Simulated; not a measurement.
Cost and result up the ladder for Cu(C2H4)(vinyl) (C4H7Cu) (12 atoms). The state is a singlet with charge 0. Geometry: r2SCAN-D4/def2-SVP.

```xyz
12

Cu   -0.272   -0.146   -0.026
C    -0.991   -0.205    1.894
C    -1.494    0.899    1.248
H    -1.561   -1.140    1.953
H    -0.100   -0.137    2.530
H    -1.021    1.883    1.347
H    -2.482    0.880    0.771
C     0.699   -0.618   -1.582
C     1.946   -0.175   -1.848
H     0.281   -1.287   -2.356
H     2.493    0.498   -1.171
H     2.501   -0.454   -2.759
```

Hardware A = 2 threads of AMD EPYC 7R13 on a shared host; B = 2 threads of AMD EPYC 7R13 on a shared host and a share (18 GiB) of an NVIDIA H100 80GB HBM3. Times are rough, and most runs start from the orbitals of an earlier one. ωB97X-V/def2-TZVP serves as the yardstick here, not as an exact answer. Differences are given only for rows in sets of like size (and for xTB, whose basis is part of the method), since another set adds its own error. Binding counts from free atoms at the same level (Cu doublet, C triplet, H doublet; other spins of the atoms weren't run), without zero-point energy or a counterpoise term.

The 6-31G sets use Cartesian d functions. B3LYP takes the VWN-RPA correlation. Correlated methods freeze 13 core orbitals.

Correlated methods converge slowly with the basis.

| level | functions | wall time | binding energy per atom (eV) | difference from ωB97X-V/def2-TZVP (eV) | remarks |
| --- | --- | --- | --- | --- | --- |
| HF/6-31G [A] | 79 | 0.7 s | 2.89 | – | – |
| B3LYP-D4/6-31G [A] | 79 | 1.6 s | 4.06 | – | – |
| PBE-D4/def2-SVP [A] | 122 | 1.7 s | 4.14 | – | – |
| PBE0-D4/def2-SVP [A] | 122 | 2.1 s | 4.04 | – | – |
| PBE-D4/def2-TZVP [A] | 211 | 2.7 s | 4.07 | 0.12 | – |
| PBE-D4/def2-TZVPD [A] | 259 | 4 s | 4.08 | 0.13 | – |
| PBE0-D4/def2-TZVP [A] | 211 | 4.3 s | 3.98 | 0.03 | – |
| PBE0-D4/def2-TZVPD [A] | 259 | 6 s | 3.98 | 0.03 | – |
| r2SCAN-D4/def2-TZVP (with forces) [A] | 211 | 6.5 s | 4.00 | 0.05 | – |
| r2SCAN-D4/def2-TZVPD [A] | 259 | 7 s | 4.00 | 0.05 | – |
| ωB97X-V/def2-TZVP [A] | 211 | 10 s | 3.95 | 0.00 | – |
| CCSD(T)/def2-TZVP [B] | 211 | 19 s | 3.84 | -0.11 | test for broken spin undecided |
